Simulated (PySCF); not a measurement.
## How the electrostatic solvation energy scales with the dielectric constant

System: C2H9BGe (SMILES C[B](C)[GeH3]), singlet, geometry from GFN2-xTB. Level: HF/6-31G in PySCF. Sums are taken with unrounded values, so a last digit can differ.

IEF-PCM at a fixed geometry gives E(solvent) - E(gas) = -1.88 kcal/mol in water (ε = 78.3553). Other solvents: dimethylsulfoxide (ε = 46.826), methanol (ε = 32.613), chloroform (ε = 4.7113).

Problem. Estimate the other solvents by scaling with f(ε) = (ε - 1)/(2ε + 1) (Onsager, for a dipole).

Solution. f = 0.4905 for water; each estimate is -1.88 × f(ε)/0.4905.
| solvent | f(ε) | estimate (kcal/mol) | IEF-PCM run (kcal/mol) |
|---|---|---|---|
| dimethylsulfoxide | 0.4842 | -1.85 | -1.85 |
| methanol | 0.4774 | -1.83 | -1.82 |
| chloroform | 0.3561 | -1.36 | -1.31 |
The scaling leaves out higher multipoles, the cavity's shape and the solute's polarisation. Cavity and dispersion terms are in neither column.
